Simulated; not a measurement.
C5H8O2 can be A, `CC(=O)CC(C)=O`, or B, `C=CCOC(C)=O`.

Computed with an electronic-structure code on PBE0-D4/def2-TZVP structures; ΔE is electronic, products minus reactants. CBS: MP2 limit from def2 TZ/QZ plus the TZ coupled-cluster correction, frozen cores. DFT in def2-TZVPP. B3LYP here is the variant with VWN-RPA as its local correlation; programs differ in this. One conformer a species, not always the lowest.

(1) Which isomer does CCSD(T)/CBS put lower? Give the gap. (Best estimate.)

(2) Give E(B) − E(A) in kcal/mol with CCSD/def2-TZVPP, HF/def2-TZVPP, MP2/def2-TZVPP, ωB97M-V, B2PLYP, B3LYP-D4, B3LYP. (An estimate is asked.)

Largest T1 diagnostic: 0.015.

Answers

(1) The calculation gave: A, by 7.3 kcal/mol.

(2) The calculation gave: CCSD/def2-TZVPP 7.4, HF/def2-TZVPP 6.3, MP2/def2-TZVPP 8.5, ωB97M-V 8.0, B2PLYP 7.5, B3LYP-D4 7.8, B3LYP 7.0. None reverses the order clearly.

The D4 term adds +0.8 kcal/mol with B3LYP and +0.5 kcal/mol with PBE0; it sums over pairs of atoms, weighted by their polarisabilities, and B3LYP, whose exchange is more repulsive, gets the larger term. In def2-TZVPP, CCSD(T) changes the Hartree–Fock value by +1.1 kcal/mol (the triples alone add +0.0 kcal/mol) and MP2 changes it by +2.2 kcal/mol.

Wall times of runs on species here: CCSD(T)/def2-TZVPP single point (2 runs), 9 s to 9.1 min each. They ran on 2 to 8 threads of AMD EPYC 7R13 or Arm Neoverse V1, plus one NVIDIA H100 GPU for one of the runs. Shared hosts and GPUs; development build.
